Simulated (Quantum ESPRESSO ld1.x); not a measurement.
The numbers below are computed, except where a source is named.
Cf82+, 16 electrons, occupied as [Ne] 3s2 3p4. Level of theory: Dirac Kohn-Sham, LDA (Slater exchange, VWN5 correlation), spin-unpolarised, spherical densities, point nucleus; open shells fill j = l - 1/2 first (ld1.x of Quantum ESPRESSO 7.5).

Normalised radial functions P(r) = r R(r) (large component), r in bohr:

r            2s1/2   2p3/2    3s1/2
0.0007888   1.2207  0.0176   0.6360
0.0009712   1.3800  0.0257   0.7183
0.001205    1.5584  0.0381   0.8101
0.001496    1.7468  0.0562   0.9066
0.001857    1.9393  0.0827   1.0043
0.002304    2.1269  0.1211   1.0982
0.002837    2.2902  0.1741   1.1780
0.003521    2.4231  0.2522   1.2394
0.00437     2.4935  0.3624   1.2649
0.005424    2.4688  0.5158   1.2367
0.006731    2.3104  0.7253   1.1336
0.008288    1.9932  0.9929   0.9431
0.01029     1.4567  1.3513   0.6326
0.01277     0.6882  1.7979   0.1996
0.01584    -0.3021  2.3262  -0.3413
0.01951    -1.4088  2.8856  -0.9172
0.02421    -2.5959  3.4623  -1.4774
0.03005    -3.6365  3.9432  -1.8533
0.03729    -4.3122  4.2113  -1.8690
0.04628    -4.4423  4.1546  -1.3771
0.05698    -4.0007  3.7396  -0.3967
0.07072    -3.0816  2.9795   0.9733
0.08778    -1.9840  2.0474   2.3023
0.1089     -1.0317  1.1716   3.0962
0.1352     -0.4142  0.5346   3.0482
0.1665     -0.1277  0.1928   2.3140
0.2066     -0.0257  0.0476   1.3061
0.2564     -0.0032  0.0077   0.5285
0.3182     -0.0002  0.0007   0.1440
0.395      0.0000  0.0000   0.0243

2s1/2: eigenvalue -33515 eV, 1 radial node at r = 0.0149 bohr, <r> = 0.0507 bohr, 90 % of the charge inside 0.0805 bohr. 2p3/2: eigenvalue -27357 eV, 0 radial nodes, <r> = 0.0514 bohr, 90 % of the charge inside 0.0835 bohr. 3s1/2: eigenvalue -13322.2 eV, 2 radial nodes at r = 0.0139, 0.0609 bohr, <r> = 0.126 bohr, 90 % of the charge inside 0.185 bohr.

Time and hardware: the calculation behind this took 0.57 s of wall time on one thread (processor not recorded).
